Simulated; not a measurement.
The numbers below are computed, except where a source is named.
Q: Bk9+, 88 electrons, occupied as [Hg] 5f6 6p2. Level of theory: Dirac Kohn-Sham, PBE, spin-unpolarised, spherical densities, finite nucleus; open shells fill j = l - 1/2 first; Fermi nuclear charge, rms radius 5.82 fm (estimated from 0.836 A^(1/3) + 0.57 fm) (a radial shooting solver on a logarithmic mesh with Libxc functionals). Some entries of the table are withheld. Estimate them.

orbital,occ.,eigenvalue (Ry),<r> (bohr),r(max) (bohr)
1s1/2,2,-9689.495,0.01261,0.007361
2s1/2,2,-1854.904,0.05203,0.04472
2p1/2,2,-1794.670,0.04177,0.03138
2p3/2,4,-1427.460,0.05270,0.04098
3s1/2,2,-483.3254,0.1358,0.1266
3p1/2,2,-455.2916,0.1271,0.1167
3p3/2,4,-369.5101,0.1467,0.1356
3d3/2,4,-325.0323,0.1260,0.1038
3d5/2,6,-308.1748,0.1317,0.1088
4s1/2,2,(1),0.2936,0.2809
4p1/2,2,-121.0451,0.2909,0.2762
4p3/2,4,-98.07703,0.3287,0.3123
4d3/2,4,-77.47941,0.3233,0.2992
4d5/2,6,-73.33480,0.3343,0.3093
4f5/2,6,-46.21116,0.3187,0.2598
4f7/2,8,-45.08286,0.3240,0.2641
5s1/2,2,-37.77642,0.6009,0.5752
5p1/2,2,-32.51549,0.6203,0.5882
5p3/2,4,-26.69984,0.6987,0.6605
5d3/2,4,-18.92761,0.7644,0.7026
5d5/2,6,-18.04514,0.7899,0.7252
6s1/2,2,-12.77545,1.236,(2)
6p1/2,2,-11.00568,1.326,1.249
6p3/2,0,-9.70793,1.479,1.401
5f5/2,6,-9.42608,1.007,0.8546
5f7/2,0,-9.28069,1.023,0.8687

A: 
(1) 4s1/2 eigenvalue (Ry): -133.9990
(2) 6s1/2 r(max) (bohr): 1.174

The run behind this needed 0.2 s on one thread (processor not recorded).
